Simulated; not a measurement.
One change: `C=C(Cl)Br` becomes `BSC(=C)Cl`.

PBE0-D4/def2-TZVP geometries, multiplicity 1. Each molecule was computed in one conformer, which needn't be the lowest.

Scalar relativity is left out up to krypton.

| property | `C=C(Cl)Br` |
| --- | --- |
| ideal-gas entropy at 298 K and 1 bar (rigid rotor, harmonic PBE0-D4/def2-TZVP) / J/(mol·K) | 305 |
| HOMO energy (PBE/def2-TZVPP) / eV | -6.36 |
| LUMO energy (PBE0/def2-TZVPP) / eV | -0.66 |
| HOMO–LUMO gap (ωB97M-V/def2-TZVPP) / eV | 11.15 |
| HOMO energy (B3LYP/def2-TZVPP) / eV | -7.28 |
| zero-point energy (PBE0-D4/def2-TZVP) / kJ/mol | 87.3 |

Question: What does the change do to each property? (Best estimate.)

Answer: the program gave:
```tsv
property	`BSC(=C)Cl`	shift
ideal-gas entropy at 298 K and 1 bar (rigid rotor, harmonic PBE0-D4/def2-TZVP) / J/(mol·K)	336	31
HOMO energy (PBE/def2-TZVPP) / eV	-6.35	0.01
LUMO energy (PBE0/def2-TZVPP) / eV	-1.58	-0.92
HOMO–LUMO gap (ωB97M-V/def2-TZVPP) / eV	9.84	-1.31
HOMO energy (B3LYP/def2-TZVPP) / eV	-7.15	0.13
zero-point energy (PBE0-D4/def2-TZVP) / kJ/mol	147.3	60.0
```

With PBE0 the HOMO rises by 0.14 eV and the LUMO falls by 0.92 eV, so the gap narrows by about 1.06 eV. PBE moves the HOMO by 0.01 eV and ωB97M-V by 0.22 eV. The zero-point energy changes by 60.0 kJ/mol with +9 modes. Modes under 60 cm⁻¹, often nearly free rotors, make the harmonic entropy too high.

B3LYP here is the variant with VWN-RPA as its local correlation; programs differ in this.

Spin–orbit coupling is left out; it splits and shifts lone-pair levels of the heavy atoms by tenths of an eV.

Positive LUMOs are unbound, so they and the gaps depend on the basis.

Wall-clock times of runs on species here (6 to 9 atoms): PBE0-D4/def2-TZVPP single point (2 runs), 1.8 to 3.4 s each; B97M-V/def2-TZVPP single point (2 runs), 4 to 4.2 s each; wB97M-V/def2-TZVPP single point (2 runs), 6 to 8.5 s each; PBE0-D4/def2-TZVP relaxation (2 runs), 13 to 28 s each; PBE0-D4/def2-TZVP vibrational analysis (2 runs), 54 to 94 s each. They ran on 2 to 4 threads of Intel Xeon Platinum 8259CL (where recorded). Some hosts were shared, and the program was a development build.
